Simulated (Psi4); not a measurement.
Cl₃Y, triplet, at a GFN2-xTB geometry (such geometries of metal compounds can be far from the true shape) (an excited spin state: Y(III) is d⁰, and the ground state of YCl₃ is a closed-shell singlet) (core potentials on Y).

Psi4 was given this input:
```
memory 2 GB

molecule {
0 3
Y     0.24151734    0.62691312    0.38844030
Cl    1.68510444   -0.84321126   -0.87245213
Cl   -0.87472993   -1.26310920    1.39683844
Cl   -1.36444369    0.66810800   -1.41551406
}

set {
  basis def2-svp
  reference uks
  scf_type pk
  puream true
  d_convergence 1e-8
  dft_radial_points 99
  dft_spherical_points 590
}

energy('b3lyp')
print_variables()
```

### Question
Estimate the number of basis functions that B3LYP/def2-SVP (Psi4) returns for this input.

### Answer
85

### Question
Predict the total energy from B3LYP/def2-SVP.

### Answer
-1418.6220 Eh

### Question
Predict the nuclear repulsion energy from B3LYP/def2-SVP.

### Answer
256.0145 Eh

### Question
What dipole moment does B3LYP/def2-SVP give?

### Answer
0.62 D

### Question
Give the <S^2> at the level B3LYP/def2-SVP.

### Answer
2.006

These values belong to the state on which the SCF converged, which isn't shown to be the lowest triplet.
